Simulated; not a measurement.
Question: These are the eigenvalues of the occupied orbitals of an atom or ion with whole-number occupations (eV). All-electron calculation, non-relativistic Kohn-Sham, TPSS, spin-polarised, spherical densities, point nucleus; meta-GGA in the generalised Kohn-Sham scheme. Program: a radial shooting solver on a logarithmic mesh with Libxc functionals.

orbital  eigenvalue
1s down   -117155.8
1s up     -117155.8
2s up     -20713.72
2s down   -20713.66
2p up     -20089.48
2p down   -20089.45
3s up     -5431.023
3s down   -5429.609
3p up     -5121.611
3p down   -5120.321
3d up     -4545.475
3d down   -4544.526
4s up     -1505.281
4s down   -1504.949
4p up     -1358.544
4p down   -1358.131
4d up     -1084.732
4d down   -1084.109
4f up     -703.2956
4f down   -702.1451
5s up     -416.1170
5s down   -411.7130
5p up     -356.1729
5p down   -351.5357
5d up     -249.4603
5d down   -244.4370
6s up     -130.5943
6s down   -128.1147
5f up     -120.1907
6p up     -110.5737
6p down   -108.5548

Which element is it, and in what charge state? The configuration may be excited. Open shells, if any, are filled with parallel spins first.

Answer: Z = 99, einsteinium, charge +7: Es7+ in [Rn] 5f6. The list shows which subshells hold electrons but not how many an open one holds; the 1s level, -4305.4 hartree, gives Z - s = 92.8 by -(Z - s)^2/2, which with screening narrows Z to a few neighbours, and the depths of the outer levels then fix element, charge and occupations together.

Run time: the calculation behind this took 0.27 s of wall time on one thread (processor not recorded).
